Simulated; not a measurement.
Ionisation ladder of lithium, from Li I to Li III. Each ion is in the ground configuration listed by NIST, and IE = E(next ion) - E(this ion), with E = 0 for the bare nucleus. Method: Dirac Kohn-Sham, PBE, spin-unpolarised, spherical densities, point nucleus; computed with a radial shooting solver on a logarithmic mesh with Libxc functionals.

| species | configuration | E (hartree) | IE, Delta-SCF (eV) | -e(HOMO) (eV) | HOMO | <r> HOMO (bohr) | IE, NIST (eV) | kind | error (eV) |
|---|---|---|---|---|---|---|---|---|---|
| Li I | [He] 2s1 | -7.45220 | 5.296 | 2.874 | 2s1/2 | 3.91 | 5.392 | exp. | -0.095 |
| Li II | [He] | -7.25756 | 79.266 | 60.414 | 1s1/2 | 0.579 | 75.640 | theory | +3.626 |
| Li III | 1s1 | -4.34457 | 118.22 | 98.921 | 1s1/2 | 0.515 | 122.45 | theory | -4.2 |

Reference values: NIST Atomic Spectra Database (exp. = measured, semi-emp. = semi-empirical, theory = theoretical value adopted there). The ionisation energy per charge of the ion left behind rises most, in proportion, at Li II ([He]), from 5.296 to 39.633 eV. Spin polarisation and multiplet splitting are left out, so open shells lie too high by an amount that depends on their filling.

Beside tabulated values, note that spin-unpolarised runs miss the spin-polarisation part of the exchange energy of open shells.

Time and hardware: 3 timed runs behind this took 0.02 to 0.03 s of wall time each, on one thread (processor not recorded).
